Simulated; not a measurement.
Ionisation ladder of titanium, from Ti to Ti21+. Each ion is in the ground configuration listed by NIST, and IE = E(next ion) - E(this ion), with E = 0 for the bare nucleus. Method: scalar-relativistic Kohn-Sham, exchange-only LDA, spin-polarised, spherical densities, point nucleus; open shells are filled with parallel spins first; computed with a radial shooting solver on a logarithmic mesh with Libxc functionals.

\begin{tabular}{lrrrrrrr}
species & configuration & E (hartree) & IE, Delta-SCF (eV) & <r> HOMO (bohr) & IE, NIST (eV) & kind & error (eV) \\ \hline
Ti & [Ar] 3d2 4s2 & -849.98376 & 5.616 & 3.74 & 6.828 & exp. & -1.212 \\
Ti+ & [Ar] 3d2 4s1 & -849.77737 & 13.691 & 3.15 & 13.576 & exp. & +0.115 \\
Ti2+ & [Ar] 3d2 & -849.27425 & 26.405 & 1.44 & 27.492 & exp. & -1.087 \\
Ti3+ & [Ar] 3d1 & -848.30389 & 42.159 & 1.27 & 43.267 & exp. & -1.108 \\
Ti4+ & [Ar] & -846.75457 & 97.448 & 1.03 & 99.30 & exp. & -1.851 \\
Ti5+ & [Ne] 3s2 3p5 & -843.17343 & 117.67 & 0.999 & 119.53 & semi-emp. & -1.9 \\
Ti6+ & [Ne] 3s2 3p4 & -838.84926 & 138.29 & 0.971 & 140.7 & semi-emp. & -2.4 \\
Ti7+ & [Ne] 3s2 3p3 & -833.76730 & 167.53 & 0.937 & 170.5 & semi-emp. & -3.0 \\
Ti8+ & [Ne] 3s2 3p2 & -827.61072 & 190.93 & 0.913 & 192.1 & semi-emp. & -1.2 \\
Ti9+ & [Ne] 3s2 3p1 & -820.59402 & 214.63 & 0.891 & 215.9 & exp. & -1.3 \\
Ti10+ & [Ne] 3s2 & -812.70669 & 262.91 & 0.865 & 265.1 & semi-emp. & -2.2 \\
Ti11+ & [Ne] 3s1 & -803.04476 & 291.26 & 0.848 & 291.50 & semi-emp. & -0.2 \\
Ti12+ & [Ne] & -792.34098 & 786.23 & 0.284 & 787.67 & exp. & -1.4 \\
Ti13+ & [He] 2s2 2p5 & -763.44772 & 861.52 & 0.278 & 864 & semi-emp. & -2.5 \\
Ti14+ & [He] 2s2 2p4 & -731.78733 & 937.04 & 0.272 & 945 & semi-emp. & -7.5 \\
Ti15+ & [He] 2s2 2p3 & -697.35190 & 1044.8 & 0.264 & 1043 & semi-emp. & +2.3 \\
Ti16+ & [He] 2s2 2p2 & -658.95441 & 1129.1 & 0.259 & 1130.2 & semi-emp. & -1.1 \\
Ti17+ & [He] 2s2 2p1 & -617.45975 & 1213.4 & 0.254 & 1220.3 & semi-emp. & -6.9 \\
Ti18+ & [He] 2s2 & -572.86807 & 1337.2 & 0.291 & 1346.3 & semi-emp. & -9.1 \\
Ti19+ & [He] 2s1 & -523.72591 & 1422.3 & 0.287 & 1425.3 & theory & -3.0 \\
Ti20+ & [He] & -471.45884 & 6227.7 & 0.0690 & 6249.0 & theory & -21.3 \\
Ti21+ & 1s1 & -242.59607 & 6601.4 & 0.0678 & 6625.8 & theory & -24.4 \\
\end{tabular}

Reference values: NIST Atomic Spectra Database (exp. = measured, semi-emp. = semi-empirical, theory = theoretical value adopted there). Errors are taken from the NIST values before rounding. The ionisation energy per charge of the ion left behind rises most, in proportion, at Ti20+ ([He]), from 71.113 to 296.56 eV. Against the entries that are not theoretical the mean signed error is -1.8 % and the largest -17.7 %. Open shells are spherical and high-spin; term and fine-structure splittings are not resolved.

Timing: 22 timed runs behind this took 0.01 to 0.14 s of wall time each (median 0.08 s), on one thread (processor not recorded).
